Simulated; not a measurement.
Species: the radon ion Rn28+. Configuration: [Kr] 4d10 4f12. Method: Dirac Kohn-Sham, LB94 model potential, spin-unpolarised, spherical densities, finite nucleus; open shells fill j = l - 1/2 first; Fermi nuclear charge, rms radius 5.6915 fm; computed with a radial shooting solver on a logarithmic mesh with Libxc functionals.

Unscreened Slater integrals over Kohn-Sham orbitals (eV). Large and small components are both included.

integral          value
F0(4f7/2,4f7/2)  64.814
F2(4f7/2,4f7/2)  33.632
F4(4f7/2,4f7/2)  21.763
F6(4f7/2,4f7/2)  15.861
F0(4f7/2,4f5/2)  65.201
F2(4f7/2,4f5/2)  33.785
F4(4f7/2,4f5/2)  21.852
G2(4f7/2,4f5/2)  33.524
G4(4f7/2,4f5/2)  21.690
G6(4f7/2,4f5/2)  15.807
F0(4f7/2,4d5/2)  63.234
F2(4f7/2,4d5/2)  31.536
F4(4f7/2,4d5/2)  20.459
G1(4f7/2,4d5/2)  34.303
G3(4f7/2,4d5/2)  22.916
G5(4f7/2,4d5/2)  16.609
F0(4f7/2,4d3/2)  64.091
F2(4f7/2,4d3/2)  32.061
G3(4f7/2,4d3/2)  23.423
G5(4f7/2,4d3/2)  16.938
F0(4f5/2,4f5/2)  65.596
F2(4f5/2,4f5/2)  33.950
F4(4f5/2,4f5/2)  21.950
F0(4f5/2,4d5/2)  63.580
F2(4f5/2,4d5/2)  31.575
F4(4f5/2,4d5/2)  20.444
G1(4f5/2,4d5/2)  34.060
G3(4f5/2,4d5/2)  22.767
G5(4f5/2,4d5/2)  16.504
F0(4f5/2,4d3/2)  64.455
F2(4f5/2,4d3/2)  32.122
G1(4f5/2,4d3/2)  35.322
G3(4f5/2,4d3/2)  23.485
F0(4d5/2,4d5/2)  62.619
F2(4d5/2,4d5/2)  31.973
F4(4d5/2,4d5/2)  21.604
F0(4d5/2,4d3/2)  63.411
F2(4d5/2,4d3/2)  32.287
G2(4d5/2,4d3/2)  32.098
G4(4d5/2,4d3/2)  21.694
F0(4d3/2,4d3/2)  64.246
F2(4d3/2,4d3/2)  32.670

Run time: the calculation behind this needed 0.15 s (wall time) on one thread (processor not recorded).
